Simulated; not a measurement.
Species: Pb4+. Configuration: [Xe] 4f14 5d10.

Calculated with a radial shooting solver on a logarithmic mesh with Libxc functionals: scalar-relativistic Kohn-Sham, HCTH/407, spin-polarised, spherical densities, finite nucleus; Fermi nuclear charge, rms radius 5.5012 fm.

Energy parts (eV):
total: -568290.14
kinetic: 641727.57
electron-nucleus: -1415045.63
Hartree: 215840.09
exchange-correlation: -10812.18

Orbitals (lengths in bohr, moments of r in powers of bohr; r(max) is where P^2 peaks):
| orbital | occ. | eigenvalue (eV) | <r^4> | <1/r> | r(max) | <r^2> |
|---|---|---|---|---|---|---|
| 1s | 2 | -88094.17 | 3.542e-07 | 101.2 | 0.009851 | 0.0003577 |
| 2s | 2 | -15805.15 | 0.00005105 | 23.78 | 0.05718 | 0.005424 |
| 2p | 6 | -13575.24 | 0.00004231 | 20.91 | 0.04761 | 0.004616 |
| 3s | 2 | -3828.642 | 0.001830 | 8.818 | 0.1612 | 0.03486 |
| 3p | 6 | -3188.626 | 0.002040 | 7.982 | 0.1613 | 0.03610 |
| 3d | 10 | -2534.195 | 0.001563 | 7.494 | 0.1313 | 0.02988 |
| 4s | 2 | -900.1442 | 0.03989 | 3.801 | 0.3622 | 0.1665 |
| 4p | 6 | -690.0699 | 0.05351 | 3.418 | 0.3822 | 0.1906 |
| 4d | 10 | -446.4118 | 0.07173 | 3.075 | 0.3880 | 0.2136 |
| 5s | 2 | -186.4883 | 0.9484 | 1.601 | 0.7882 | 0.8131 |
| 4f | 14 | -176.9435 | 0.1168 | 2.684 | 0.3489 | 0.2447 |
| 5p | 6 | -128.1017 | 1.670 | 1.372 | 0.8805 | 1.064 |
| 5d | 10 | -62.4067 | 5.203 | 1.043 | 1.062 | 1.793 |

The highest occupied level is 5d at -62.407 eV. Summed over all electrons, <r^2> = 33.61 bohr^2, which gives a Langevin (diamagnetic) susceptibility term of -26.6 x 10^-6 cm^3/mol. The density falls to 0.001 e/bohr^3 at r = 2.99 bohr. The electron density at the nucleus is 2.953e+06 e/bohr^3 (large components only). For comparison, the ionisation energy in NIST's Atomic Spectra Database is 68.8 eV (semi-empirical). In exact Kohn-Sham theory the highest level is minus the ionisation energy, but local and semilocal functionals leave it too shallow, through self-interaction and a potential that decays too fast; potentials with the right tail come closer.

Beside tabulated values, note that scalar-relativistic runs lack spin-orbit coupling.

Run time: the calculation behind this took 0.32 s of wall time on one thread (processor not recorded).
